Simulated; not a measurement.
Values are calculated unless marked as measured or tabulated.
The plutonium ion Pu9+, configuration [Hg] 6p5 (not the ground configuration). Code: a radial shooting solver on a logarithmic mesh with Libxc functionals. Model: scalar-relativistic Kohn-Sham, LDA (Slater exchange, Perdew-Wang correlation), spin-polarised, spherical densities, finite nucleus; open shells are filled with parallel spins first (spin-orbit coupling, left out, can overturn this in heavy ions); Fermi nuclear charge, rms radius 5.8948 fm. Some entries of the table are withheld. Estimate them.

orbital  occ.  eigenvalue (Ry)  <r> (bohr)  <1/r> (bohr^-1)
1s up       1        -8983.636     0.01323            127.3
1s down     1        -8983.630     0.01323            127.3
2s up       1        -1702.530     0.05553            30.04
2s down     1        -1702.527     0.05553            30.04
2p up       3        -1407.230     0.05201            24.82
2p down     3        -1407.226     0.05201            24.82
3s up       1        -440.8836      0.1433            11.05
3s down     1        -440.8802      0.1433            11.05
3p up       3        -359.2992      0.1479            9.594
3p down     3        -359.2955      0.1479            9.594
3d up       5        -290.4651      0.1347            8.880
3d down     5        -290.4616      0.1347            8.880
4s up       1        -121.5188      0.3095            4.837
4s down     1        -121.5138      0.3095            4.837
4p up       3        -94.85334      0.3341            4.234
4p down     3        -94.84795      0.3341            4.234
4d up       5        -68.73495      0.3461            3.826
4d down     5        -68.72919      0.3461            3.826
4f up       7        -41.35583      0.3398            3.489
4f down     7        -41.35001      0.3398            3.489
5s up       1        -35.24383      0.6355            2.215
5s down     1        -35.23184      0.6354            2.215
5p up       3        -26.76984      0.7124            1.916
5p down     3        -26.75652      0.7122            1.917
5d up       5        -17.97130      0.8177            1.622
5d down     5        -17.95235      0.8169            1.624
6s up       1        -12.63054       1.279            1.046
6s down     1        -12.57180       1.278            1.048
6p up       3        -10.06213       1.467           0.8971
6p down     2         -9.99815       1.468           0.8972
5f up       0         -9.61854       1.049            1.224
5f down     0         -9.58227       1.046            1.228
6d up       0         -7.30962         (1)              (2)
6d down     0         -7.25285         (3)              (4)
7s up       0         -6.26035         (5)           0.5784
7s down     0         -6.23043         (6)           0.5758

Answer. 
(1) 6d up <r> (bohr): 1.766
(2) 6d up <1/r> (bohr^-1): 0.7385
(3) 6d down <r> (bohr): 1.771
(4) 6d down <1/r> (bohr^-1): 0.7357
(5) 7s up <r> (bohr): 2.297
(6) 7s down <r> (bohr): 2.305

Cost: the run behind this took 0.3 s on one thread (processor not recorded).
